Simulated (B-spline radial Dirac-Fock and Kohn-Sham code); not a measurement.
X-ray lines that fill the 3d5/2 vacancy in Th⁺

System: thorium as Th⁺ in the configuration [Rn] 6d1 7s2.

These are calculated numbers from a radial finite-basis atomic code; the model is independent-particle rates on relativistic LDA orbitals of the hole state (multipoles up to L = 3, Coulomb Auger matrix elements, transition energies from Dirac-Fock).

```
 line  multipole  energy (eV)  rate (s⁻¹)  share (%)
  Mζ1         E1       2360.7    6.09e+12       2.81
  Mα2         E1       2989.6    1.01e+13       4.68
  Mα1         E1       2998.9    1.99e+14       91.7
M5-O3         E1       3145.0    1.38e+12      0.636
M5-P3         E1       3318.4    2.50e+11      0.116
```

The listed lines hold 100.0 % of the radiative rate. The radiative width is 0.143 eV in the length form and 0.143 eV in the velocity form; the two differ because the transition energies are not eigenvalue differences of the potential that gave the orbitals.
